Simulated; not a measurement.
`[Cl][Ga-]1([Cl])[O]C=CC=[O+]1` + NH₃ → `[NH2][Ga]([Cl])[Cl]` + `O=C/C=C\O`  (ligand exchange at a Ga–O bond)

Calculated with an electronic-structure code (gas phase, PBE0-D4/def2-TZVP geometries, no zero-point term in ΔE). CBS: MP2 limit from def2 TZ/QZ plus the TZ coupled-cluster correction, frozen cores. This one scheme is used for every species. DFT in def2-TZVPP. For Ga outer-core shells are correlated without core-valence functions, which leaves a few kJ/mol of doubt a bond. Scalar relativity is left out up to krypton. One conformer a species, not always the lowest.

CCSD(T)/CBS gives +118.1 kJ/mol.

Problem. Another level gave +113.3 kJ/mol. Which?
A. BHLYP-D4/def2-TZVPP
B. r2SCANh/def2-TZVPP
C. CCSD/def2-TZVPP
D. BLYP-D4/def2-TZVPP

Solution. D. BLYP-D4 113.3, r2SCANh 120.5, BHLYP-D4 137.2, CCSD/def2-TZVPP 127.1 kJ/mol.

Largest T1 diagnostic among the species: 0.018.

In def2-TZVPP, CCSD(T) changes the Hartree–Fock value by −18.2 kJ/mol (the triples alone add −1.3 kJ/mol) and MP2 changes it by −21.9 kJ/mol. From PBE to PBE0 (25 % exact exchange), in def2-TZVPP and without D4, ΔE moves by +13.0 kJ/mol.

CCSD(T)/CBS has its own doubt, a few kJ/mol and more with outer-core shells, so smaller differences from it don't rank the levels.

Wall times of runs on species here: PBE0-D4/def2-TZVP vibrational analysis (4 runs), 7.5 s to 3 min each. They ran on 2 to 4 threads of AMD EPYC 7R13 or Arm Neoverse V1 (where recorded), plus one NVIDIA H100 GPU for one of the runs. Some shared hosts and GPUs; development build.
